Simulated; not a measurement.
Reactions of AlClFHO, SMILES `[OH][Al]([F])[Cl]`.

Calculated with an electronic-structure code (gas phase, PBE0-D4/def2-TZVP geometries, no zero-point term in ΔE). CCSD(T)/CBS adds triple-zeta CCSD(T) − MP2 to the extrapolated MP2 energy (def2 sets, frozen cores). Small cases extrapolate CCSD(T) itself. Open shells (•) are unrestricted, without spin–orbit coupling. Bonds to Se are less sure, by a few kJ/mol each and by 10 to 20 or more in all where they break to atoms, as the def2 sets lack core-valence functions. Scalar relativity is left out up to krypton. Each species was taken in one conformer, which may not be the lowest.

**Question.** Order these by ΔE at CCSD(T)/CBS, lowest first. (An estimate is asked.)
A. `[OH][Al]([F])[Cl]` + H₂O → `[OH][Al]([OH])[F]` + HCl
B. `[OH][Al]([F])[Cl]` + HCl → `[F][Al]([Cl])[Cl]` + H₂O
C. `[OH][Al]([F])[Cl]` + CH₃OH → `C[O][Al]([F])[Cl]` + H₂O
D. `[OH][Al]([F])[Cl]` + H• → `[O][Al]([F])[Cl]`• + H₂
E. `[OH][Al]([F])[Cl]` + H₂Se → `[OH][Al]([F])[SeH]` + HCl
F. `[OH][Al]([F])[Cl]` + NH₃ → `[NH2][Al]([OH])[F]` + HCl

**Answer.** B (-5.5 kcal/mol), C (+0.1 kcal/mol), A (+6.4 kcal/mol), E (+9.4 kcal/mol), F (+16.8 kcal/mol), D (+21.4 kcal/mol).

Largest T1 diagnostic: 0.013, for `[O][Al]([F])[Cl]`•.

Extrapolated directly: `[OH][Al]([F])[Cl]` + HCl → `[F][Al]([Cl])[Cl]` + H₂O.

Wall-clock times of runs on species here (2 to 8 atoms): PBE0-D4/def2-TZVP relaxation (13 runs), 0.15 to 53 s each; PBE0-D4/def2-TZVP vibrational analysis (13 runs), 0.15 s to 2.8 min each. They ran on 2 to 4 threads of various AMD EPYC, Arm Neoverse and Intel Xeon processors (where recorded). Some hosts were shared, so the times are rough. The program was a development build.
